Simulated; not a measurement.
Reactions of CH6FInOSi (`[CH3][In]([F])[O][SiH3]`).

Computed with an electronic-structure code on PBE0-D4/def2-TZVP structures; ΔE is electronic, products minus reactants. CCSD(T)/CBS is the MP2 limit (def2-TZVPP, def2-QZVPP) plus CCSD(T) − MP2 in def2-TZVPP, frozen cores. This one scheme is used for every species. Functionals use def2-TZVPP. Elements past krypton have def2 core potentials. For I, In, Sn, Te outer-core shells are correlated without core-valence functions, which leaves a few kJ/mol of doubt a bond. One conformer a species, not always the lowest.

```
                                                                             reaction  r2SCAN-D4 (kJ/mol)  CCSD(T)/CBS(def2) (kJ/mol)
           `[CH3][In]([F])[O][SiH3]` + `CCBNC` → `C[NH][In]([CH3])[F]` + `CCBO[SiH3]`                  52                          50
           `[CH3][In]([F])[O][SiH3]` + `C=CCO` → `C=CCO[SiH3]` + `[CH3][In]([OH])[F]`                  22                          24
    `[CH3][In]([F])[O][SiH3]` + `O[SiH](F)I` → `[F][In]([F])[O][SiH3]` + `C[SiH](O)I`                 103                         106
  `[CH3][In]([F])[O][SiH3]` + `OCc1ccccc1` → `[CH3][In]([F])[c]1ccccc1` + `OCO[SiH3]`                  87                          90
      `[CH3][In]([F])[O][SiH3]` + `C=NC[TeH]` → `[CH3][In]([F])[TeH]` + `C=NCO[SiH3]`                 -51                         -41
              `[CH3][In]([F])[O][SiH3]` + `C#CC` → `C#C[SiH3]` + `C[O][In]([CH3])[F]`                 145                         148
`[CH3][In]([F])[O][SiH3]` + `CC[O][SnH3]` → `[SiH3]C[O][SnH3]` + `C[O][In]([CH3])[F]`                 183                         191
```

Largest T1 diagnostic: 0.017, for `[F][In]([F])[O][SiH3]`.

Wall-clock times of runs on species here (6 to 17 atoms): PBE0-D4/def2-TZVPP single point (21 runs), 0.75 to 9.5 s each on 2 to 4 threads, plus one NVIDIA H100 GPU for 2 of the runs; CCSD(T)/def2-TZVPP single point (21 runs), 6.5 s to 14 min each on 2 to 4 threads, plus one NVIDIA H100 GPU for 4 of the runs. They ran on various AMD EPYC and Arm Neoverse processors (where recorded). Some hosts and some GPUs were shared with other jobs. The program was a development build.
